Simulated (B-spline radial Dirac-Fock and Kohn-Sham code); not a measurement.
Compton profile of Bk⁺

System: Bk⁺, configuration [Rn] 5f9 7s1.

The computed values come from an atomic code on a B-spline grid: the impulse approximation on relativistic Hartree-Fock (Dirac-Fock) wave functions, averaged over the configuration. pz is in atomic units of momentum; subshell profiles are per electron, for a selection of subshells; open shells are spread over both j values by their weights.

| pz | J total | J 3s1/2 | J 5p3/2 | J 5f5/2 | J 7s1/2 |
| --- | --- | --- | --- | --- | --- |
| 0 | 11.62 | 0.0539 | 0.156 | 0.159 | 1.62 |
| 0.1 | 11.44 | 0.0539 | 0.156 | 0.159 | 1.45 |
| 0.15 | 11.24 | 0.0539 | 0.156 | 0.159 | 1.27 |
| 0.22 | 10.88 | 0.0539 | 0.156 | 0.159 | 0.958 |
| 0.32 | 10.37 | 0.0538 | 0.156 | 0.159 | 0.544 |
| 0.47 | 9.772 | 0.0538 | 0.156 | 0.159 | 0.180 |
| 0.68 | 9.154 | 0.0536 | 0.155 | 0.159 | 0.0725 |
| 1 | 8.134 | 0.0532 | 0.152 | 0.157 | 0.0604 |
| 1.5 | 6.705 | 0.0522 | 0.139 | 0.144 | 0.0147 |
| 2.2 | 5.502 | 0.0503 | 0.105 | 0.111 | 0.00409 |
| 3.2 | 4.107 | 0.0466 | 0.0500 | 0.0618 | 0.00271 |
| 4.7 | 2.664 | 0.0395 | 0.0143 | 0.0191 | 0.000512 |
| 6.9 | 1.854 | 0.0278 | 0.0113 | 0.00287 | 0.000354 |
| 10 | 1.170 | 0.0142 | 0.00337 | 0.00161 | 6.59e-05 |
| 15 | 0.5856 | 0.00501 | 0.00128 | 0.000906 | 4.00e-05 |
| 22 | 0.2765 | 0.00409 | 0.000449 | 0.000192 | 6.00e-06 |
| 32 | 0.1178 | 0.00226 | 9.00e-05 | 1.94e-05 | 4.21e-06 |
| 47 | 0.04353 | 0.000341 | 6.65e-05 | < 1e-6 | < 1e-6 |
| 69 | 0.01517 | 0.000127 | 1.75e-05 | < 1e-6 | < 1e-6 |
| 100 | 0.005451 | 9.35e-05 | 2.58e-06 | < 1e-6 | < 1e-6 |
| 150 | 0.001645 | 3.40e-05 | < 1e-6 | < 1e-6 | < 1e-6 |

J(0) = 11.62. The 6p3/2 subshell gives the largest part, 14 %.

Mean momentum ⟨p⟩ by subshell (a.u.): 1s1/2 124, 2s1/2 43.9, 2p1/2 56.7, 2p3/2 44.0, 3s1/2 21.5, 3p1/2 25.6, 3p3/2 21.8, 3d3/2 26.2, 3d5/2 25.1, 4s1/2 11.6, 4p1/2 13.0, 4p3/2 11.5, 4d3/2 13.0, 4d5/2 12.5, 4f5/2 13.8, 4f7/2 13.6, 5s1/2 5.89, 5p1/2 6.35, 5p3/2 5.61, 5d3/2 5.73, 5d5/2 5.51, 5f5/2 4.34, 5f7/2 4.20, 6s1/2 2.44, 6p1/2 2.47, 6p3/2 2.02, 7s1/2 0.662.
